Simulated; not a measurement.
The numbers below are computed, except where a source is named.
Correlation energies from several functionals, in hartree. Species: Ra [Rn] 7s2; Pd [Kr] 4d10; Ne [Ne]; N3+ [He] 2s2. Level of theory: non-relativistic Kohn-Sham, r2SCAN, spin-polarised, spherical densities, point nucleus; meta-GGA in the generalised Kohn-Sham scheme (a radial shooting solver on a logarithmic mesh with Libxc functionals). Every spin shell is full or empty, so the densities are truly spherical. Functionals are evaluated on that one density, not self-consistently.

functional       Ra       Pd        Ne        N3+
PW92        -9.1811  -4.3437  -0.74144   -0.29211
PZ          -9.1923  -4.3415  -0.73877   -0.29170
Wigner      -4.7324  -2.4569  -0.51522   -0.20356
PBE         -5.4283  -2.4179  -0.34863  -0.099136
PBEsol      -6.0712  -2.7378  -0.40992   -0.12221
P86         -6.1091  -2.7381  -0.38671   -0.11491
PW91        -5.8205  -2.6109  -0.37996   -0.11359
AM05        -8.6609  -4.0402  -0.66658   -0.25634
OP (B88)    -4.6591  -2.2486  -0.37835   -0.12862
SCAN        -5.4623  -2.4187  -0.34440  -0.099644
r2SCAN      -5.4825  -2.4317  -0.34656  -0.099950
B95         -6.7565  -2.9242  -0.38887   -0.12512
Tao-Mo      -5.3088  -2.3328  -0.31276  -0.077406

Cost: 4 timed runs behind this took 0.22 to 0.61 s of wall time each, on one thread (processor not recorded).
